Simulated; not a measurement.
The numbers below are computed, except where a source is named.
Problem. These are the eigenvalues of the occupied orbitals of an atom or ion with whole-number occupations (Ry). Code: a radial shooting solver on a logarithmic mesh with Libxc functionals. Model: Dirac Kohn-Sham, PBE, spin-unpolarised, spherical densities, finite nucleus; Fermi nuclear charge, rms radius of each element as measured or else 0.836 A^(1/3) + 0.57 fm.

1s1/2: -11486.91
2s1/2: -2423.269
2p1/2: -2357.315
2p3/2: -1855.258
3s1/2: -794.0805
3p1/2: -763.5302
3p3/2: -642.3767
3d3/2: -595.3380
3d5/2: -572.5458
4s1/2: -353.9004
4p1/2: -339.8401
4p3/2: -300.8127
4d3/2: -279.4272
4d5/2: -272.0699

Which element is it, and in what charge state? The configuration may be excited. Open shells, if any, fill j = l - 1/2 first.

Solution. Z = 103, lawrencium, charge +57: Lr57+ in [Kr] 4d10. The list shows which subshells hold electrons but not how many an open one holds; the 1s level, -5743.5 hartree, gives Z - s = 107.2 by -(Z - s)^2/2, which with screening and relativity narrows Z to a few neighbours, and the depths of the outer levels then fix element, charge and occupations together.

Timing: the calculation behind this took 0.11 s (wall time) on one thread (processor not recorded).
